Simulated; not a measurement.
Reactions of `[MgH][O][SiH3]`.

Program: an electronic-structure code. Geometries: PBE0-D4/def2-TZVP. ΔE: electronic, gas phase. CBS: MP2 limit from def2 TZ/QZ plus the TZ coupled-cluster correction, frozen cores. This one scheme is used for every species. Double bonds are as drawn, so ΔE can hold a change between cis and trans. def2 core potentials past Kr. For In, Mg outer-core shells are correlated without core-valence functions, which leaves a few kJ/mol of doubt a bond. One conformer a species, not always the lowest.

Task: Order these by ΔE at CCSD(T)/CBS, lowest first. (Best estimate.)
A. `[MgH][O][SiH3]` + `NC(O)(F)F` → `NC(F)(F)O[SiH3]` + `[OH][MgH]`
B. `[MgH][O][SiH3]` + `C[SiH](N)O` → `C[SiH](N)O[SiH3]` + `[OH][MgH]`
C. `[MgH][O][SiH3]` + `[SiH3]N[SiH3]` → `[MgH][N]([SiH3])[SiH3]` + silanol
D. `[MgH][O][SiH3]` → `[OH][MgH]` + `[SiH2]`
E. `[MgH][O][SiH3]` + `CC(=N)CCl` → `N=C([SiH3])CCl` + `C[O][MgH]`
F. `[MgH][O][SiH3]` + dimethylamine → `C[N](C)[MgH]` + silanol
G. `[MgH][O][SiH3]` + `C/N=C(\C)N` → `[NH2][Mg][O][SiH3]` + `C/C=N/C`
H. `[MgH][O][SiH3]` + `[OH][In]([OH])[F]` → `[F][Mg][O][SiH3]` + `[OH][InH][OH]`

Result: H (-133.0 kJ/mol), G (-79.7 kJ/mol), B (+15.9 kJ/mol), A (+37.8 kJ/mol), C (+60.1 kJ/mol), F (+117.0 kJ/mol), E (+216.5 kJ/mol), D (+358.0 kJ/mol).

Largest T1 diagnostic: 0.017, for `[OH][In]([OH])[F]`.

Wall-clock times of runs on species here (3 to 14 atoms): PBE0-D4/def2-TZVP relaxation (21 runs), 1.3 s to 1.7 min each on 2 to 4 threads, plus one NVIDIA H100 GPU for one of the runs; PBE0-D4/def2-TZVP vibrational analysis (16 runs), 0.9 s to 2.8 min each on 2 to 4 threads. They ran on various AMD EPYC, Arm Neoverse and Intel Xeon processors (where recorded). Some hosts and some GPUs were shared, and the program was a development build.
